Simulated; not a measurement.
Reaction (hydrogen abstraction from the In–H bond): `C[O][InH][O]C` + `F[C](F)F`• → `C[O][In][O]C`• + trifluoromethane

Isolated molecules relaxed with PBE0-D4/def2-TZVP; ΔE leaves out vibrations. CCSD(T)/CBS adds triple-zeta CCSD(T) − MP2 to the extrapolated MP2 energy (def2 sets, frozen cores). This one scheme is used for every species. DFT in def2-TZVPP. HSE06 is defined as in plane-wave codes. Open shells (•) are unrestricted, without spin–orbit coupling. def2 core potentials past Kr. For In outer-core shells are correlated without core-valence functions, which leaves a few kJ/mol of doubt a bond. Each species was taken in one conformer, which may not be the lowest.

```json
{"level": "PBE-D4", "ΔE (kJ/mol)": "-178.6", "difference from CCSD(T)/CBS": "-10.8"}
{"level": "BLYP-D4", "ΔE (kJ/mol)": "-185.3", "difference from CCSD(T)/CBS": "-17.5"}
{"level": "B97M-V", "ΔE (kJ/mol)": "-170.4", "difference from CCSD(T)/CBS": "-2.6"}
{"level": "HSE06-D4", "ΔE (kJ/mol)": "-169.5", "difference from CCSD(T)/CBS": "-1.7"}
{"level": "B2PLYP", "ΔE (kJ/mol)": "-173.1", "difference from CCSD(T)/CBS": "-5.3"}
{"level": "PBE", "ΔE (kJ/mol)": "-178.3", "difference from CCSD(T)/CBS": "-10.5"}
{"level": "revPBE", "ΔE (kJ/mol)": "-177.9", "difference from CCSD(T)/CBS": "-10.1"}
{"level": "LC-ωPBE", "ΔE (kJ/mol)": "-148.6", "difference from CCSD(T)/CBS": "19.2"}
{"level": "HF/def2-SVP", "ΔE (kJ/mol)": "-152.6", "difference from CCSD(T)/CBS": "15.2"}
{"level": "MP2/def2-SVP", "ΔE (kJ/mol)": "-171.9", "difference from CCSD(T)/CBS": "-4.1"}
{"level": "CCSD(T)/def2-SVP", "ΔE (kJ/mol)": "-169.0", "difference from CCSD(T)/CBS": "-1.2"}
{"level": "HF/def2-TZVPP", "ΔE (kJ/mol)": "-144.7", "difference from CCSD(T)/CBS": "23.1"}
{"level": "MP2/def2-TZVPP", "ΔE (kJ/mol)": "-171.3", "difference from CCSD(T)/CBS": "-3.5"}
{"level": "CCSD/def2-TZVPP", "ΔE (kJ/mol)": "-164.8", "difference from CCSD(T)/CBS": "3.0"}
{"level": "HF/CBS(def2)", "ΔE (kJ/mol)": "-143.7", "difference from CCSD(T)/CBS": "24.1"}
{"level": "MP2/CBS(def2)", "ΔE (kJ/mol)": "-171.9", "difference from CCSD(T)/CBS": "-4.1"}
{"level": "CCSD(T)/CBS", "ΔE (kJ/mol)": "-167.8", "difference from CCSD(T)/CBS": "0"}
```

Largest T1 diagnostic among the species: 0.022.

Leaving LDA and LC-ωPBE aside and taking each functional with its dispersion term where it has one, the values, not all of them listed here, spread over 27.6 kJ/mol, from BLYP-D4 to ωB97X-V. From r2SCAN to r2SCAN0 (25 % exact exchange), in def2-TZVPP and without D4, ΔE moves by +6.7 kJ/mol. In def2-TZVPP, CCSD(T) changes the Hartree–Fock value by −22.6 kJ/mol (the triples alone add −2.4 kJ/mol) and MP2 changes it by −26.6 kJ/mol.

CCSD(T)/CBS has its own doubt, a few kJ/mol and more with outer-core shells, so smaller differences from it don't rank the levels.

Wall times of runs on species here (4 to 12 atoms): HSE06-D4/def2-TZVPP single point, 1.9 s on 2 threads; PBE-D4/def2-TZVPP single point (4 runs), 0.65 to 6 s each on 2 to 4 threads, plus one NVIDIA H100 GPU for one of the runs; CCSD(T)/def2-SVP single point (4 runs), 0.5 to 13 s each on 2 to 4 threads, plus one NVIDIA H100 GPU for one of the runs; wB97X-V/def2-TZVPP single point (4 runs), 1.8 to 10 s each on 2 to 4 threads, plus one NVIDIA H100 GPU for one of the runs; CCSD(T)/def2-TZVPP single point (4 runs), 4.3 s to 6.9 min each on 2 to 4 threads, plus one NVIDIA H100 GPU for one of the runs; PBE0-D4/def2-TZVP vibrational analysis (4 runs), 11 s to 3.9 min each on 2 to 4 threads, plus one NVIDIA H100 GPU for one of the runs. They ran on Arm Neoverse V1 or Arm Neoverse V2 (where recorded). Some hosts and some GPUs were shared with other jobs. The program was a development build.
